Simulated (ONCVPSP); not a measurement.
## actinium: one change to an ONCV potential, before and after

| Quantity | Value |
| --- | --- |
| Element | Ac (Z = 89) |
| Generator | ONCVPSP 4.0.1 |
| Type | optimised norm-conserving Vanderbilt (ONCV) |
| Functional | revPBE |
| Relativity | fully relativistic |
| Frozen core | [Xe] 4f14 5d10 |
| Valence charge | 11 |
| Reference configuration | 6s2 6p6 6d1 7s2 |
| Partial waves | 6s+7s: rc 2.95 bohr, ncon 5, nbas 9, qcut 3.8 1/bohr, 3 projectors, debl 1 Ha; 6p: rc 2.10 bohr, ncon 3, nbas 6, qcut 4 1/bohr, 2 projectors, debl 1.2 Ha; 6d: rc 3.05 bohr, ncon 5, nbas 10, qcut 3.6 1/bohr, 1 projector; f scattering state at 0.04 Ha: rc 2.10 bohr, ncon 3, nbas 7, qcut 5.5 1/bohr, local |
| Local potential | the f channel |
| Core correction | Teter function, fcfact 4.75, rcfact 1.75 |

Open shells are filled in proportion to 2j + 1.

Change: all radii but the core radius scaled by about 0.86 (s 2.54, p 1.80, d 2.62, f 1.80 bohr).

Cutoffs: the cutoffs (Ha) at which the residual kinetic energy of the hardest occupied pseudo-wave falls to 1 and 0.1 mHa per electron; they do not see the model core or the augmentation charge, which bear on the density cutoff. Errors are all-electron minus pseudo energies relative to the spin-unpolarised reference configuration.

Task: How do hardness, ghosts and transferability respond?

Result: The potential gets harder (9.6 Ha and 27 Ha → 29 Ha and 49 Ha); a bound ghost appears in p, which as a rule spoils a file; the lowest positive-energy flag moves from p1/2 at 6.4 eV to p1/2 at 13.9 eV; the errors of the 3 common tests hardly move. A smaller radius makes the pseudo-wave follow the all-electron one further in, where it bends more sharply, so more plane waves are needed.

| quantity | base | changed |
| --- | --- | --- |
| cutoff, loose | 9.6 Ha | 29 Ha |
| cutoff, tight | 27 Ha | 49 Ha |
| loose cutoff by channel | s 5.4 Ha, p 9.6 Ha, d 3.9 Ha | s 7.6 Ha, p 29 Ha, d 3.9 Ha |
| bound ghosts | none | p3/2 |
| GHOST(+) flags under 300 eV | p1/2 at 6.4 eV, p3/2 at 10.3 eV, s at 96.8 eV | p1/2 at 13.9 eV, s at 226.7 eV |
| tests with a reliable result | 3 of 4 | 3 of 4 |
| error for 6s2 6p6 6d1 7s1, meV [ΔE 6.19 eV] | -10 | -9.7 |
| error for 6s2 6p6 6d1 7s0, meV [ΔE 17.31 eV] | -95 | -91 |
| error for 6s2 6p6 6d1.5 7s1.5, meV [ΔE 0.86 eV] | -4.3 | -4.1 |
| rms error of d²Exc/dni dnj with the model core, mHa | 1.73 | 1.76 |

Base: The cutoffs count occupied waves only; projector 1 of the f channel, the hardest unoccupied one, needs 46 Ha at the loose tolerance. Changed file: The cutoffs count occupied waves only; projector 1 of the f channel, the hardest unoccupied one, needs 80 Ha at the loose tolerance. A true bound ghost makes a file unfit for plane-wave use even where its test errors are small: the radial tests pick states by their node count and pass the ghost by.

Time and hardware: of two timed runs behind this, the shorter took 5.4 s of wall time and the longer 5.7 s, on one thread (processor not recorded).
